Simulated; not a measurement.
Correlation energies of CH₆BClSn, SMILES `C[BH][SnH2][Cl]` by basis set

Z-matrix (Å, degrees):
```
C
B 1 1.545
H 1 1.091 2 117.3
H 1 1.106 2 102.9 3 116.4
H 1 1.093 2 113.6 3 -130.5
Sn 2 2.255 1 122.7 3 -19.5
H 2 1.196 1 120.5 3 164.1
Cl 6 2.351 2 108.2 1 -167.2
H 6 1.710 2 115.9 1 -50.8
H 6 1.711 2 115.0 1 76.8
```

The species carries charge 0 and has multiplicity 1. Correlated methods include outer-core shells of Sn, which these sets cover unevenly. Sn: def2 effective core potential. The structure was optimised at the PBE0-D4/def2-TZVP level. It is one conformer, not always the lowest. Frozen core, restricted reference.

```tsv
basis	HF (Eh)	MP2 corr.
def2-SVP	-738.71288	-0.46810
def2-TZVPP	-738.95190	-0.79378
def2-QZVPP	-738.96989	-1.04406
```

(1) Estimate the CCSD correlation energy and the (T) correction in each basis where they were run (hartree).

## Answers

(1) 
```
     basis  CCSD corr.       (T)
  def2-SVP    -0.52765  -0.01358
def2-TZVPP    -0.84025  -0.02918
```

Wall-clock times of runs on this molecule (10 atoms): PBE0-D4/def2-SVP single point, 0.7 s; PBE0-D4/def2-QZVPP single point, 4.1 s; MP2/def2-QZVPP single point, 11 s; PBE0-D4/def2-TZVP vibrational analysis, 73 s. They ran on 4 threads of Intel Xeon 6975P-C. The hosts were shared, and the program was a development build.
